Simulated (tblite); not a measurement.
Compound: CH5AlAsF.
Atom-mapped SMILES: `[F:1][AlH:2][CH2:3][AsH2:4]` (hydrogens: H5 on Al2; H6, H7 on C3; H8, H9 on As4)

Computed with GFN2-xTB (tblite), gas phase: L-BFGS steps from a force-field or distance-geometry start until the largest atomic force falls under 0.01 eV/Å.

Step 105: E = -351.6779 eV
```
atom  x, y, z in Å  |  force x, y, z in eV/Å
F1      1.7889    0.4217   -2.1411   -0.014   0.004   0.094
Al2     1.2034    0.3900   -0.5964   -0.014   0.095   0.052
C3     -0.0672   -0.9725    0.0860    0.001  -0.128   0.030
As4    -1.4904   -0.0024    1.0962   -0.099  -0.012  -0.055
H5      1.6446    1.5545    0.3082   -0.018  -0.081  -0.127
H6      0.3632   -1.7249    0.7676   -0.030   0.081  -0.082
H7     -0.5965   -1.5452   -0.6954    0.127   0.029   0.082
H8     -0.7610    1.3046    1.3172    0.100  -0.066  -0.038
H9     -2.0714    0.5802   -0.1674   -0.054   0.079   0.046
```

Step 106: E = -351.6816 eV
```
atom  x, y, z in Å  |  force x, y, z in eV/Å
F1      1.8067    0.3929   -2.1520   -0.060   0.006   0.220
Al2     1.2044    0.3891   -0.6074    0.009   0.116  -0.030
C3     -0.0654   -0.9683    0.0880   -0.034  -0.105   0.005
As4    -1.5120   -0.0201    1.0860   -0.016   0.123  -0.074
H5      1.6194    1.5760    0.2823   -0.010  -0.091  -0.143
H6      0.3622   -1.7161    0.7742   -0.006   0.052  -0.064
H7     -0.5804   -1.5465   -0.6986    0.109   0.013   0.068
H8     -0.7685    1.2751    1.3716    0.045  -0.151  -0.042
H9     -2.0529    0.6238   -0.1691   -0.036   0.038   0.060
```

Step 107: E = -351.6855 eV
```
atom  x, y, z in Å  |  force x, y, z in eV/Å
F1      1.8082    0.3921   -2.1564   -0.081  -0.001   0.267
Al2     1.2068    0.3886   -0.6091    0.001   0.053  -0.121
C3     -0.0648   -0.9652    0.0906   -0.034  -0.062  -0.020
As4    -1.5237   -0.0266    1.0793   -0.001   0.093  -0.029
H5      1.6228    1.5709    0.2712    0.016  -0.013  -0.085
H6      0.3605   -1.7070    0.7823    0.015   0.024  -0.036
H7     -0.5644   -1.5496   -0.6989    0.065  -0.016   0.034
H8     -0.7754    1.2573    1.3752    0.069  -0.098   0.007
H9     -2.0565    0.6454   -0.1593   -0.049   0.020  -0.017
```

**Question.** Estimate the geometry and energy of step 108. (The exact step hangs on the optimiser's Hessian estimate; all steps are aligned on step 107, rigid shifts and turns removed.)

**Answer.** E = -351.6895 eV, largest force 0.279 eV/Å
```
atom  x, y, z in Å  |  force x, y, z in eV/Å
F1      1.8294    0.3641   -2.1551   -0.080  -0.003   0.267
Al2     1.2052    0.3860   -0.6170   -0.010   0.108  -0.089
C3     -0.0688   -0.9627    0.0912   -0.001  -0.025  -0.038
As4    -1.5408   -0.0364    1.0713    0.015   0.081  -0.052
H5      1.5905    1.5998    0.2407    0.012  -0.053  -0.104
H6      0.3593   -1.6995    0.7848    0.018  -0.004  -0.005
H7     -0.5495   -1.5525   -0.7039    0.016  -0.041   0.010
H8     -0.7741    1.2190    1.4161    0.074  -0.059   0.035
H9     -2.0378    0.6882   -0.1533   -0.044  -0.004  -0.023
```

The energy changes by -0.0039 eV. The first-order estimate −F·Δx gives -0.0054 eV and the mean of the old and new forces, exact on a quadratic surface, -0.0040 eV. The step makes an angle of 82° with the force vector and moves no atom by more than 0.056 Å.

What follows is the cost of the whole relaxation. On Arm Neoverse N1, one thread, no GPU (shared host), this took 0.97 s wall.
